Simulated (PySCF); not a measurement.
F₄Se, singlet, geometry from GFN2-xTB, with bond 3-1 at 1.3 times its length. The starting geometry is a square pyramid with Se at the apex, not the see-saw shape of the real molecule's ground state.

PySCF was given this input:
```python
from pyscf import gto, scf, dft

mol = gto.M(
    atom='''
Se   -0.002032    0.002541    0.359443
F     0.968178    1.319046   -0.343353
F     1.720950   -1.259938   -0.530557
F    -0.964339   -1.323846   -0.335595
F    -1.319500    0.963797   -0.353776
''',
    basis='6-31g',
    charge=0,
    spin=0,
    verbose=4,
)

mf = dft.RKS(mol)
mf.xc = 'pbe0'
mf.kernel()
```

**Question.** What does this run give for the HOMO energy, nuclear repulsion energy, dipole moment, HOMO-LUMO gap, number of basis functions?

**Answer.** 
- HOMO energy = -9.77 eV
- nuclear repulsion energy = 436.2087 Eh
- dipole moment = 4.04 D
- HOMO-LUMO gap = 4.66 eV
- number of basis functions = 63
